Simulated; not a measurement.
Reactions of BFH₇NSi₂, SMILES `B[SiH2]N[SiH2]F`.

Program: an electronic-structure code. Geometries: PBE0-D4/def2-TZVP. ΔE: electronic, gas phase. CBS: MP2 limit from def2 TZ/QZ plus the TZ coupled-cluster correction, frozen cores. This one scheme is used for every species. DFT in def2-TZVPP. B3LYP here is the variant with VWN-RPA as its local correlation; programs differ in this. Each species was taken in one conformer, which may not be the lowest.

```tsv
reaction	CCSD(T)/CBS(def2) (eV)
`B[SiH2]N[SiH2]F` + `O=CO` → `O=CO[SiH2]F` + `B[SiH2]N`	-0.18
`B[SiH2]N[SiH2]F` + `C[Si](O)(O)F` → `B[Si](O)(O)F` + `C[SiH2]N[SiH2]F`	0.06
`B[SiH2]N[SiH2]F` + `CN([SiH3])[SiH2]O` → `CN([SiH2]O)[SiH2]F` + `B[SiH2]N[SiH3]`	?
`B[SiH2]N[SiH2]F` + `O[SiH2][SiH3]` → `F[SiH2]O[SiH2][SiH3]` + `B[SiH2]N`	-0.57
```

Fill in the missing values. (Best estimate.)

Computed: `B[SiH2]N[SiH2]F` + `CN([SiH3])[SiH2]O` → `CN([SiH2]O)[SiH2]F` + `B[SiH2]N[SiH3]`: -0.07 eV.

Largest T1 diagnostic: 0.016, for `O=CO`.

Wall-clock times of runs on species here: PBE0-D4/def2-TZVP vibrational analysis (9 runs), 51 s to 2.9 min each. They ran on 2 to 4 threads of various AMD EPYC and Arm Neoverse processors (where recorded), plus one NVIDIA H100 GPU for 2 of the runs. Some shared hosts and GPUs; development build.
